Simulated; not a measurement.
Born–Oppenheimer molecular dynamics of H9NOSi3 (14 atoms, charge 0, multiplicity 1). It starts from a relaxed structure.

All numbers below come from RKS LDA/6-31G.

```
ensemble                      : NVE (velocity Verlet)
time step                     : 0.5 fs
steps asked                   : 150
starting velocities drawn for : 400 K
seed                          : 858934
```

First frame:

```xyz
14
Properties=species:S:1:pos:R:3
N -1.453 2.057 0.769
Si -1.091 0.349 0.649
O 0.149 -0.270 1.705
Si -0.067 -0.208 -1.374
Si 1.823 -1.445 -0.763
H -0.858 2.771 0.352
H -2.230 2.415 1.323
H -2.415 -0.329 0.975
H 0.070 -0.237 2.684
H 0.311 1.052 -2.136
H -1.003 -1.006 -2.264
H 2.561 -1.957 -1.991
H 2.777 -0.581 0.031
H 1.413 -2.641 0.068
```

What does the run give?

The run went to its last step.

| Quantity | Value |
| --- | --- |
| steps done | 150 |
| time covered | 75 fs |
| mean temperature over the second half | 210 K |
| spread of the potential energy over the second half | 3.5 meV per atom |
| mean potential energy of the second half above the start | 21.2 meV per atom |

The conserved energy stayed within 0.14 meV per atom of its start (net change 0.11 meV per atom), so the integration is sound. The temperature averaged 0.52 of the 400 K drawn at the start: a run that starts near a minimum puts about half its kinetic energy into the potential. A run of 0.075 ps of so small a system gives no equilibrium averages. Limits of this set-up: no polarisation functions.

What happens to the structure?

The same pairs are bonded in the first frame and the last. Pairs count as bonded within 1.25 times the sum of covalent radii (0.12 Å more for H–H). This is one draw of velocities; another would differ in detail.

How do temperature and energy run in time?


```json
{"time (fs)": "0.0", "T (K)": "400", "potential energy less start (eV)": "0.000", "conserved less start (meV/atom)": "0.00"}
{"time (fs)": "3.5", "T (K)": "293", "potential energy less start (eV)": "0.167", "conserved less start (meV/atom)": "0.11"}
{"time (fs)": "7.0", "T (K)": "282", "potential energy less start (eV)": "0.184", "conserved less start (meV/atom)": "0.07"}
{"time (fs)": "10.5", "T (K)": "204", "potential energy less start (eV)": "0.306", "conserved less start (meV/atom)": "0.11"}
{"time (fs)": "14.0", "T (K)": "243", "potential energy less start (eV)": "0.245", "conserved less start (meV/atom)": "0.06"}
{"time (fs)": "17.5", "T (K)": "267", "potential energy less start (eV)": "0.207", "conserved less start (meV/atom)": "0.06"}
{"time (fs)": "21.0", "T (K)": "243", "potential energy less start (eV)": "0.244", "conserved less start (meV/atom)": "0.10"}
{"time (fs)": "24.5", "T (K)": "247", "potential energy less start (eV)": "0.238", "conserved less start (meV/atom)": "0.07"}
{"time (fs)": "28.0", "T (K)": "187", "potential energy less start (eV)": "0.331", "conserved less start (meV/atom)": "0.09"}
{"time (fs)": "31.5", "T (K)": "266", "potential energy less start (eV)": "0.208", "conserved less start (meV/atom)": "0.02"}
{"time (fs)": "35.0", "T (K)": "196", "potential energy less start (eV)": "0.318", "conserved less start (meV/atom)": "0.13"}
{"time (fs)": "38.5", "T (K)": "244", "potential energy less start (eV)": "0.243", "conserved less start (meV/atom)": "0.06"}
{"time (fs)": "42.0", "T (K)": "184", "potential energy less start (eV)": "0.337", "conserved less start (meV/atom)": "0.09"}
{"time (fs)": "45.5", "T (K)": "176", "potential energy less start (eV)": "0.348", "conserved less start (meV/atom)": "0.08"}
{"time (fs)": "49.0", "T (K)": "208", "potential energy less start (eV)": "0.299", "conserved less start (meV/atom)": "0.07"}
{"time (fs)": "52.5", "T (K)": "215", "potential energy less start (eV)": "0.288", "conserved less start (meV/atom)": "0.10"}
{"time (fs)": "56.0", "T (K)": "259", "potential energy less start (eV)": "0.219", "conserved less start (meV/atom)": "0.05"}
{"time (fs)": "59.5", "T (K)": "186", "potential energy less start (eV)": "0.333", "conserved less start (meV/atom)": "0.10"}
{"time (fs)": "63.0", "T (K)": "224", "potential energy less start (eV)": "0.273", "conserved less start (meV/atom)": "0.04"}
{"time (fs)": "66.5", "T (K)": "156", "potential energy less start (eV)": "0.381", "conserved less start (meV/atom)": "0.13"}
{"time (fs)": "70.0", "T (K)": "219", "potential energy less start (eV)": "0.282", "conserved less start (meV/atom)": "0.07"}
{"time (fs)": "73.5", "T (K)": "242", "potential energy less start (eV)": "0.246", "conserved less start (meV/atom)": "0.06"}
```

Run time: 9.4 min on 1 thread of Arm Neoverse V1, with other jobs on the host, peak memory 0.13 GiB.
